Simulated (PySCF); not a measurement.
Predicted microwave data (PBE0/pcSseg-1 in PySCF (dipole) on a GFN2-xTB geometry, gas phase) for one isomer of C7H13PS:

| Item | Value |
| --- | --- |
| Rotational constants | A = 1410, B = 948.3, C = 792.6 MHz |
| Dipole components | \|μa\| = 3.37 D, \|μb\| = 1.90 D, \|μc\| = 1.63 D |
| Inertial defect | -253.84 u·Å² |
| κ | -0.50 |

**Question.** Which candidate fits, each taken in the one conformer that was computed?
A. `[CH3:1][CH2:2][C:3]1=[C:4]([CH:5]([CH3:6])[CH3:7])[P@@H:8]1=[S:9]` with C1–C2–C3–C4 -129°, C3–C4–C5–C6 -119°
B. `[CH:1]#[C:2][CH2:3][P@:4]([CH3:5])(=[S:6])[CH:7]([CH3:8])[CH3:9]` with C2–C3–P4–C5 -59°, C3–P4–C7–C8 -175°
C. `[CH2:1]=[CH:2][C@@H:3]1[CH2:4][CH2:5][C@H:6]([CH3:7])[P@H:8]1=[S:9]` with C1–C2–C3–C4 169°, C2–C3–C4–C5 -85°, C3–C4–C5–C6 -53°, C4–C5–C6–C7 165°, C5–C6–P8–S9 -145°
D. `[CH3:1][CH2:2][CH2:3][P@@:4]1(=[S:5])[CH:6]=[C:7]1[CH2:8][CH3:9]` with C1–C2–C3–P4 60°, C2–C3–P4–S5 51°, C6–C7–C8–C9 3°
E. `[CH3:1][C:2]1=[C:3]([CH3:4])[CH2:5][P:6]([CH3:7])(=[S:8])[CH2:9]1` with C2–C3–C5–P6 -19°, C3–C5–P6–C7 -81°, C5–P6–C9–C2 -24°, C1–C2–C9–P6 -162°

**Answer.** B. It is C#CC[P@](C)(=S)C(C)C, an asymmetric top, point group C1. The candidates at the same level (rigid rotor, commonest isotopes):

```tsv
SMILES	A (MHz)	B (MHz)	C (MHz)	μa (D)	μb (D)	μc (D)	Δ (u·Å²)	point group	rotor
CCC[P@@]1(=S)C=C1CC	1491	789.7	636.8	2.76	3.58	1.66	-185.26	C1	asymmetric top
C=C[C@@H]1CC[C@H](C)[P@H]1=S	1255	1134	755.5	2.47	4.01	0.68	-179.29	C1	asymmetric top
CC1=C(C)CP(C)(=S)C1	2098	752.8	688.1	5.01	0.00	1.91	-177.72	Cs	near-prolate asymmetric top
C#CC[P@](C)(=S)C(C)C	1410	948.3	792.6	3.37	1.90	1.63	-253.84	C1	asymmetric top
CCC1=C(C(C)C)[P@@H]1=S	1067	940.3	580.7	1.82	4.79	0.55	-140.80	C1	asymmetric top
```

`CC1=C(C)CP(C)(=S)C1` has A 49 % too high; `CCC1=C(C(C)C)[P@@H]1=S` has C 27 % too low; `C=C[C@@H]1CC[C@H](C)[P@H]1=S` has B 20 % too high; `CCC[P@@]1(=S)C=C1CC` has C 20 % too low. No structure here is proved a minimum.

Cost: 5 timed runs behind this (PBE0/pcSseg-1 NMR shielding; inputs of 22 atoms) needed 63 s to 2.4 min of wall time each (median 2 min), on one thread of Arm Neoverse N1 or Arm Neoverse V1 (where recorded). Some hosts were shared with other jobs, which can slow a run.
